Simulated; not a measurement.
## Molecular dynamics of SiH$_{4}$C$_{16}$F$_{4}$

input.yaml

```yaml
accuracy: low
crystal:
  lattice:
    - [5.048742, 0.0, 0.0]
    - [2.524371, 4.372339, 0.0]
    - [0.0, 0.0, 18.676426]
  atoms:
    - { symbol: H, position: [0.1666667, 0.1666667, 0.0535434] }
    - { symbol: H, position: [0.6666667, 0.1666667, 0.0535434] }
    - { symbol: H, position: [0.1666667, 0.6666667, 0.0535434] }
    - { symbol: H, position: [0.6666667, 0.6666667, 0.0535434] }
    - { symbol: C, position: [0.1666667, 0.1666667, 0.1124412] }
    - { symbol: C, position: [0.6666667, 0.1666667, 0.1124412] }
    - { symbol: C, position: [0.1666667, 0.6666667, 0.1124412] }
    - { symbol: C, position: [0.6666667, 0.6666667, 0.1124412] }
    - { symbol: C, position: [-0.1666667, 0.3333333, 0.1400314] }
    - { symbol: C, position: [0.3333333, 0.3333333, 0.1400314] }
    - { symbol: C, position: [-0.1666667, 0.8333333, 0.1400314] }
    - { symbol: C, position: [0.3333333, 0.8333333, 0.1400314] }
    - { symbol: C, position: [-0.1666667, 0.3333333, 0.2228018] }
    - { symbol: C, position: [0.3333333, 0.3333333, 0.2228018] }
    - { symbol: C, position: [-0.1666667, 0.8333333, 0.2228018] }
    - { symbol: C, position: [0.3333333, 0.8333333, 0.2228018] }
    - { symbol: C, position: [0.0, 0.0, 0.2503919] }
    - { symbol: C, position: [0.5, 0.0, 0.2503919] }
    - { symbol: C, position: [0.0, 0.5, 0.2503919] }
    - { symbol: C, position: [0.5, 0.5, 0.2503919] }
    - { symbol: Si, position: [0.1693296, 0.1814964, 0.5122348] }
    - { symbol: F, position: [0.432631, -0.1315488, 0.48442] }
    - { symbol: F, position: [0.219066, 0.4445453, 0.48442] }
    - { symbol: F, position: [-0.143429, 0.2311609, 0.48442] }
    - { symbol: F, position: [0.1693296, 0.1814964, 0.5957625] }
basis:
  ecutwfc: 420.0
kpoints:
  mp_grid: { grid: [3, 3, 1] }
hamiltonian:
  xc: pbe
  dispersion: d3bj
  pseudopotentials: { kind: paw, paw: { folder: soft_1 } }
scf:
  occupations: { method: fermi_dirac, width: 0.05 }
  lower_state_search: "off"
md:
  timestep: 0.75
  n_steps: 450
  ensemble: nve
  initial_velocities: zero
  seed: 28045
  initial_site_velocities:
    - { site: 20, velocity: [0.001473, 0.0, -0.004046] }
    - { site: 21, velocity: [0.001473, 0.0, -0.004046] }
    - { site: 22, velocity: [0.001473, 0.0, -0.004046] }
    - { site: 23, velocity: [0.001473, 0.0, -0.004046] }
    - { site: 24, velocity: [0.001473, 0.0, -0.004046] }
  constraints: [{ sites: [0, 1, 2, 3, 4, 5, 6, 7, 8, 9, 10, 11] }]
```

Launched with:

```bash
$ dft run input.yaml --threads 2 --pin off --max-ram 5120MiB --backend cpu --events-out ev --progress --plain --runs-dir out
```

It starts from an unrelaxed structure (largest force component 4.50 eV/Å).

Output, in part (step lines):

```
md step     0: t =     0.00 fs  T =    59.5 K  F+E_penalty+E_count = -7944.03481058 eV  E_kin = 0.099995 eV  conserved = -7943.93481604 eV  (20 SCF iters)
md step     1: t =     0.75 fs  T =    78.9 K  F+E_penalty+E_count = -7944.06759745 eV  E_kin = 0.132637 eV  conserved = -7943.93496079 eV  (11 SCF iters)
md step     2: t =     1.50 fs  T =   135.6 K  F+E_penalty+E_count = -7944.16321963 eV  E_kin = 0.227835 eV  conserved = -7943.93538496 eV  (11 SCF iters)
md step     3: t =     2.25 fs  T =   225.5 K  F+E_penalty+E_count = -7944.31492145 eV  E_kin = 0.378863 eV  conserved = -7943.93605799 eV  (12 SCF iters)
md step     4: t =     3.00 fs  T =   342.2 K  F+E_penalty+E_count = -7944.51198924 eV  E_kin = 0.575060 eV  conserved = -7943.93692895 eV  (12 SCF iters)
md step     5: t =     3.75 fs  T =   477.6 K  F+E_penalty+E_count = -7944.74055872 eV  E_kin = 0.802633 eV  conserved = -7943.93792575 eV  (6 SCF iters)
md step     6: t =     4.50 fs  T =   622.3 K  F+E_penalty+E_count = -7944.98472633 eV  E_kin = 1.045767 eV  conserved = -7943.93895888 eV  (5 SCF iters)
md step     7: t =     5.25 fs  T =   766.5 K  F+E_penalty+E_count = -7945.22791913 eV  E_kin = 1.287988 eV  conserved = -7943.93993095 eV  (3 SCF iters)
[... lines left out ...]
```

The steps, from the saved trajectory:

```tsv
time (fs)	T (K)	potential energy less start (eV)	conserved less start (meV/atom)
0	60	0.000	0.00
11.25	1134	-1.811	-0.24
22.5	138	-0.134	-0.06
33.75	1130	-1.806	-0.26
45	299	-0.405	-0.07
56.25	865	-1.358	-0.18
67.5	389	-0.556	-0.09
78.75	867	-1.363	-0.22
90	875	-1.376	-0.22
101.25	413	-0.596	-0.09
112.5	873	-1.372	-0.18
123.75	343	-0.478	-0.08
135	1151	-1.841	-0.26
146.25	203	-0.243	-0.06
157.5	1166	-1.865	-0.24
168.75	126	-0.111	0.00
180	1162	-1.859	-0.23
191.25	213	-0.260	-0.06
202.5	1137	-1.817	-0.25
213.75	348	-0.487	-0.07
225	928	-1.463	-0.18
236.25	459	-0.674	-0.09
247.5	889	-1.399	-0.22
258.75	986	-1.562	-0.24
270	453	-0.663	-0.09
281.25	970	-1.534	-0.19
292.5	349	-0.489	-0.07
303.75	1198	-1.919	-0.25
315	272	-0.358	-0.06
326.25	1219	-1.954	-0.26
337.5	210	-0.254	-0.02
```

The run went to its last step. The conserved energy stayed within 0.3 meV per atom of its start (net change -0.019 meV per atom), so the integration is sound. A run of 0.34 ps of so small a system gives no equilibrium averages. Limits of this set-up: coarse k mesh, slab without dipole correction, low accuracy level.

Mean squared displacements from the first frame to the last: H 0.00 Å², C 0.00 Å², Si 3.69 Å², F 3.53 Å².

Last frame:

```xyz
25
Lattice="5.0487 0.0000 0.0000 2.5244 4.3723 0.0000 0.0000 0.0000 18.6764" Properties=species:S:1:pos:R:3
H 1.262 0.729 1.000
H 3.787 0.729 1.000
H 2.524 2.915 1.000
H 5.049 2.915 1.000
C 1.262 0.729 2.100
C 3.787 0.729 2.100
C 2.524 2.915 2.100
C 5.049 2.915 2.100
C 0.000 1.457 2.615
C 2.524 1.457 2.615
C 1.262 3.644 2.615
C 3.787 3.644 2.615
C -0.002 1.465 4.119
C 2.514 1.455 4.116
C 1.256 3.648 4.128
C 3.781 3.653 4.122
C 0.002 0.015 4.612
C 2.504 0.021 4.667
C 1.262 2.174 4.633
C 3.770 2.187 4.558
Si 1.832 0.783 7.718
F 2.434 -0.634 7.335
F 2.747 1.976 7.208
F 0.344 0.941 7.193
F 1.788 0.854 9.312
```

The run took 37 min on 2 threads of Arm Neoverse V1, with other jobs on the host, peak memory 0.76 GiB.
